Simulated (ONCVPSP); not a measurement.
Pseudopotential generation for aluminium: ONCV, LDA (Perdew-Wang 92), scalar-relativistic.

| Item | Value |
| --- | --- |
| Element | aluminium (Al) |
| Generator | ONCVPSP 4.0.1 |
| Type | optimised norm-conserving Vanderbilt (ONCV) |
| Functional | LDA (Perdew-Wang 92) |
| Relativity | scalar-relativistic |
| Frozen core | [Ne] |
| Valence charge | 3 |
| Reference configuration | 3s1.5 3p1.5 |
| Partial waves | 3s: rc 1.45 bohr, ncon 3, nbas 6, qcut 5.3 1/bohr, 2 projectors, debl 1.9 Ha; 3p: rc 2.60 bohr, ncon 4, nbas 9, qcut 2.9 1/bohr, 1 projector |
| Local potential | polynomial inside 1.05 bohr (lpopt 5, dvloc0 0 Ha) |
| Core correction | none |

**Question.** Does the generator finish with these settings?

**Answer.** Yes, a potential is produced and its reference levels are reproduced.

**Question.** Estimate the cutoffs (Ha) at which the residual kinetic energy of the hardest occupied pseudo-wave falls to 1 and 0.1 mHa per electron.

**Answer.** 11 Ha and 40 Ha. The cutoffs count occupied waves only; projector 2 of the s channel, the hardest unoccupied one, needs 43 Ha at the loose tolerance.

**Question.** What does a ghost test show?

**Answer.** Ghosts flagged at negative energy: s at -123.1 eV; no localised positive-energy state flagged. A true bound ghost makes a file unfit for plane-wave use.

**Question.** Which valence shell sets the plane-wave cutoff?

**Answer.** 3s: 11 Ha for 1 mHa per electron, against 2 Ha for 3p.

**Question.** Tests: 3s2 3p1; 3s2 3p0; 3s1 3p0; 3s1 3p2. Which has the largest error in its energy relative to the reference configuration, and how large is it?

**Answer.** 3s1 3p0, with +58 meV (all-electron minus pseudo) on +22.66 eV.

The ONCVPSP run behind this took 1.9 s (wall time) on one thread (processor not recorded).
